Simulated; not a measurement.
All-electron atom: the einsteinium ion Es6+ in [Rn] 5f7 (the NIST ground configuration). All-electron calculation, scalar-relativistic Kohn-Sham, LDA (Slater exchange, VWN5 correlation), spin-polarised, spherical densities, finite nucleus; open shells are filled with parallel spins first (spin-orbit coupling, left out, can overturn this in heavy ions); Fermi nuclear charge, rms radius 5.85 fm (estimated from 0.836 A^(1/3) + 0.57 fm). Program: a radial shooting solver on a logarithmic mesh with Libxc functionals.

Normalised radial functions P(r) = r R(r), r in bohr:

r	6s down	6p up
0.0005878	0.0667	0.0015
0.000784	0.0796	0.0023
0.001046	0.0941	0.0037
0.001395	0.1098	0.0057
0.001875	0.1263	0.0091
0.002501	0.1411	0.0142
0.003336	0.1522	0.0220
0.004449	0.1557	0.0337
0.005934	0.1463	0.0509
0.007914	0.1177	0.0750
0.01056	0.0643	0.1069
0.01408	-0.0153	0.1450
0.01893	-0.1147	0.1831
0.02525	-0.2003	0.2035
0.03367	-0.2273	0.1821
0.04491	-0.1455	0.0935
0.0599	0.0515	-0.0633
0.07989	0.2656	-0.2274
0.1066	0.2994	-0.2689
0.1421	0.0248	-0.0791
0.1911	-0.3678	0.2581
0.2548	-0.3683	0.3753
0.3399	0.1640	0.0376
0.4533	0.6226	-0.4604
0.6046	0.2978	-0.4821
0.8064	-0.5767	0.1427
1.076	-1.0997	0.8336
1.435	-0.9128	0.9944
1.929	-0.4189	0.6421
2.572	-0.1076	0.2410
3.431	-0.0133	0.0477
4.576	-0.0006	0.0042

6s down: eigenvalue -134.74 eV, 5 radial nodes at r = 0.0134, 0.0561, 0.145, 0.316, 0.671 bohr, <r> = 1.22 bohr, 90 % of the charge inside 1.71 bohr. 6p up: eigenvalue -99.188 eV, 4 radial nodes at r = 0.0539, 0.153, 0.347, 0.765 bohr, <r> = 1.44 bohr, 90 % of the charge inside 2.03 bohr.

The calculation behind this took 0.34 s of wall time on one thread (processor not recorded).
